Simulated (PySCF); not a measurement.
Values are calculated unless marked as measured or tabulated.
CH8FGeSSi2

The system: CH8FGeSSi2, a small molecule (built as: Ge site whose three back bonds go to SiH3, F, SSiH3; end group CH2); neutral, doublet. The structure, one conformer, was relaxed in the gas phase by PBE0-D3(BJ)/def2-SVP. No frequency run checks that it is a minimum.

SMILES: [CH2][Ge]([F])([SiH3])[S][SiH3]

```xyz
14

Ge   -0.491    0.007   -0.264
Si   -2.586   -1.122   -0.114
F     0.106   -0.106   -1.912
S     0.940   -1.132    1.013
Si    2.779   -0.241    0.327
C    -0.461    1.876    0.124
H    -3.573   -0.476   -1.029
H    -2.391   -2.553   -0.485
H    -3.063   -1.018    1.297
H     3.779   -0.473    1.408
H     3.258   -0.871   -0.936
H     2.591    1.225    0.112
H    -0.245    2.610   -0.659
H    -0.651    2.259    1.131
```
Atoms count from 1 in this order.

EPR values by unrestricted B3LYP, IGLO-III on C F S Si, def2-TZVP-core on Ge, pcH-1 on H (-core: s and p functions uncontracted, three tight s functions added).

Question: Predict g and the largest hyperfine couplings. Where does the spin sit?

Answer: g = 1.9994, 2.0027, 2.0035. The spin sits on C6 (105 %, bonded to 1 Ge + 2 H) by Mulliken populations.
| atom | isotope | isotropic (MHz) | dipolar, principal values (MHz) |
| --- | --- | --- | --- |
| C6 | 13C | 84.0 | -75.8, -74.5, 150.3 |
| H13 | 1H | -59.2 | -36.5, -1.0, 37.5 |
| H14 | 1H | -58.8 | -36.5, -1.1, 37.6 |
| Si2 | 29Si | -25.9 | -5.6, 2.6, 2.9 |
| Ge1 | 73Ge | 17.7 | -0.8, -0.2, 1.0 |
| S4 | 33S | 5.3 | -4.3, -4.2, 8.4 |

Question: How do the isotropic couplings move with BHandHLYP?

Answer: C6 84.0 to 107.5 MHz, H13 -59.2 to -69.3 MHz, H14 -58.8 to -68.6 MHz, Si2 -25.9 to -23.9 MHz.

Hyperfine couplings lack scalar relativity, which matters from Cu on.

Cost: of two timed runs behind this (inputs of 14 atoms), the shorter took 4.3 min of wall time and the longer 5 min, on one thread of Arm Neoverse V1. The hosts were shared with other jobs, which can slow a run.
